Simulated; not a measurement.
Correlation energies from several functionals, in hartree. Species: Tc [Kr] 4d5 5s2; Al+ [Ne] 3s2; Bh [Rn] 5f14 6d5 7s2; Al+ [Ne] 3s2. Calculated with a radial shooting solver on a logarithmic mesh with Libxc functionals: non-relativistic Kohn-Sham, exchange-only LDA, spin-polarised, spherical densities, point nucleus. Every spin shell is full or empty, so the densities are truly spherical. Functionals are evaluated on that one density, not self-consistently.

[
 {"functional": "PW92", "Tc": "-3.9328", "Al+": "-0.92940", "Bh": "-11.537"},
 {"functional": "PZ", "Tc": "-3.9251", "Al+": "-0.92699", "Bh": "-11.548"},
 {"functional": "Chachiyo", "Tc": "-3.8736", "Al+": "-0.91208", "Bh": "-11.419"},
 {"functional": "PBE", "Tc": "-2.1413", "Al+": "-0.42127", "Bh": "-6.9731"},
 {"functional": "LYP", "Tc": "-2.0756", "Al+": "-0.48121", "Bh": "-5.9035"},
 {"functional": "P86", "Tc": "-2.4399", "Al+": "-0.47916", "Bh": "-7.8038"},
 {"functional": "OP (B88)", "Tc": "-1.9999", "Al+": "-0.46271", "Bh": "-5.8148"},
 {"functional": "TPSS", "Tc": "-2.1429", "Al+": "-0.42598", "Bh": "-6.9661"},
 {"functional": "revTPSS", "Tc": "-2.1736", "Al+": "-0.43886", "Bh": "-7.0163"},
 {"functional": "SCAN", "Tc": "-2.1581", "Al+": "-0.42564", "Bh": "-7.0485"},
 {"functional": "r2SCAN", "Tc": "-2.1753", "Al+": "-0.42913", "Bh": "-7.0504"},
 {"functional": "B95", "Tc": "-2.5911", "Al+": "-0.49387", "Bh": "-8.7225"},
 {"functional": "Tao-Mo", "Tc": "-2.0588", "Al+": "-0.38138", "Bh": "-6.8486"}
]

Cost: 4 timed runs behind this took 0.12 to 0.43 s of wall time each, on one thread (processor not recorded).
